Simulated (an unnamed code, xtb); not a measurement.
Two isomers of C2H7FGeSi

We compare X, `C=C[Si@@H](F)[GeH3]`, a singlet, with Y, `C=[CH][Ge@@H]([F])[SiH3]`, a singlet. Both are isolated molecules in the gas phase, relaxed with PBE-D3(BJ)/def2-SVP, each in the lowest conformer that the search found.

Q: Estimate which is lower in electronic energy at CCSD(T)/def2-SVP + ΔMP2/def2-TZVPP, and by roughly how much.

A: The CCSD(T)/def2-SVP + ΔMP2/def2-TZVPP calculation puts structure X lower, by 18.4 kcal/mol.

How the difference moves with the method:

```json
{"level": "GFN2-xTB", "geometry": "GFN2-xTB", "E(Y) − E(X) (kcal/mol)": "+5.1", "departure from the last row (kcal/mol)": "−13.3", "job, with rough time for the two": "optimisation"}
{"level": "HF/STO-3G", "geometry": "GFN2-xTB", "E(Y) − E(X) (kcal/mol)": "+16.6", "departure from the last row (kcal/mol)": "−1.7", "job, with rough time for the two": "single point, 2.3 s"}
{"level": "r2SCAN-D4/def2-SVP", "geometry": "GFN2-xTB", "E(Y) − E(X) (kcal/mol)": "+16.8", "departure from the last row (kcal/mol)": "−1.6", "job, with rough time for the two": "single point, 9.9 s"}
{"level": "PBE-D3(BJ)/def2-SVP", "geometry": "PBE-D3(BJ)/def2-SVP", "E(Y) − E(X) (kcal/mol)": "+15.9", "departure from the last row (kcal/mol)": "−2.4", "job, with rough time for the two": "optimisation, 95 s"}
{"level": "HF/def2-SVP", "geometry": "PBE-D3(BJ)/def2-SVP", "E(Y) − E(X) (kcal/mol)": "+16.7", "departure from the last row (kcal/mol)": "−1.7", "job, with rough time for the two": "part of the CCSD(T) run"}
{"level": "MP2/def2-SVP", "geometry": "PBE-D3(BJ)/def2-SVP", "E(Y) − E(X) (kcal/mol)": "+16.5", "departure from the last row (kcal/mol)": "−1.9", "job, with rough time for the two": "part of the CCSD(T) run"}
{"level": "CCSD(T)/def2-SVP", "geometry": "PBE-D3(BJ)/def2-SVP", "E(Y) − E(X) (kcal/mol)": "+16.1", "departure from the last row (kcal/mol)": "−2.3", "job, with rough time for the two": "single point"}
{"level": "CCSD(T)/def2-SVP + ΔMP2/def2-TZVPP", "geometry": "PBE-D3(BJ)/def2-SVP", "E(Y) − E(X) (kcal/mol)": "+18.4", "departure from the last row (kcal/mol)": "", "job, with rough time for the two": "single point, 2.2 min"}
```

As drawn, Y has 1 C–Ge, 1 F–Ge, 2 Si–H in place of 1 C–Si, 1 F–Si, 2 Ge–H.

The levels shown agree on the order. The largest departure from CCSD(T)/def2-SVP + ΔMP2/def2-TZVPP is that of GFN2-xTB, 13.3 kcal/mol. A small imaginary or near-zero mode remains, so no thermal terms are given. The last row adds to CCSD(T) the change of the MP2 difference between the two basis sets, here +2.3 kcal/mol.

The correlated steps freeze 17 core orbitals; the filled d shell of Ge is correlated, in a basis made for valence electrons. Codes used: unnamed code, xtb 6.7.1; the last row on 2 threads of Intel(R) Xeon(R) Processor @ 2.50GHz (Skylake/Cascade Lake) on a shared host.
